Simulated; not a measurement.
Cd4+, 44 electrons, occupied as [Kr] 4d8 (the NIST ground configuration).

Calculated with a radial shooting solver on a logarithmic mesh with Libxc functionals: scalar-relativistic Kohn-Sham, exchange-only LDA, spin-polarised, spherical densities, point nucleus; open shells are filled with parallel spins first (spin-orbit coupling, left out, can overturn this in heavy ions).

Energy parts (eV):
| part | energy |
|---|---|
| total | -151863.688 |
| kinetic | 158083.114 |
| electron-nucleus | -365160.967 |
| Hartree | 59106.652 |
| exchange | -3892.487 |

Orbitals (lengths in bohr, moments of r in powers of bohr; r(max) is where P^2 peaks):
| orbital | occ. | eigenvalue (eV) | <r^4> | r(max) |
|---|---|---|---|---|
| 1s up | 1 | -26545.70 | 4.077e-06 | 0.01970 |
| 1s down | 1 | -26545.70 | 4.077e-06 | 0.01970 |
| 2s up | 1 | -3987.417 | 0.0007197 | 0.1114 |
| 2s down | 1 | -3986.941 | 0.0007196 | 0.1113 |
| 2p up | 3 | -3585.515 | 0.0005157 | 0.08900 |
| 2p down | 3 | -3585.138 | 0.0005156 | 0.08900 |
| 3s up | 1 | -785.8347 | 0.03325 | 0.3243 |
| 3s down | 1 | -785.4931 | 0.03320 | 0.3243 |
| 3p up | 3 | -654.0368 | 0.03538 | 0.3173 |
| 3p down | 3 | -653.6667 | 0.03531 | 0.3173 |
| 3d up | 5 | -447.2099 | 0.03323 | 0.2654 |
| 3d down | 5 | -446.7252 | 0.03313 | 0.2654 |
| 4s up | 1 | -158.4131 | 1.098 | 0.7927 |
| 4s down | 1 | -156.5338 | 1.097 | 0.7918 |
| 4p up | 3 | -119.0835 | 1.595 | 0.8405 |
| 4p down | 3 | -117.1711 | 1.599 | 0.8395 |
| 4d up | 5 | -61.8222 | 4.213 | 0.9564 |
| 4d down | 3 | -59.9610 | 4.338 | 0.9559 |

The highest occupied level is 4d down at -59.961 eV. Spin moment in Bohr magnetons: 2. The density falls to 0.001 e/bohr^3 at r = 2.87 bohr.

Time and hardware: the run behind this took 0.18 s (wall time) on one thread (processor not recorded).
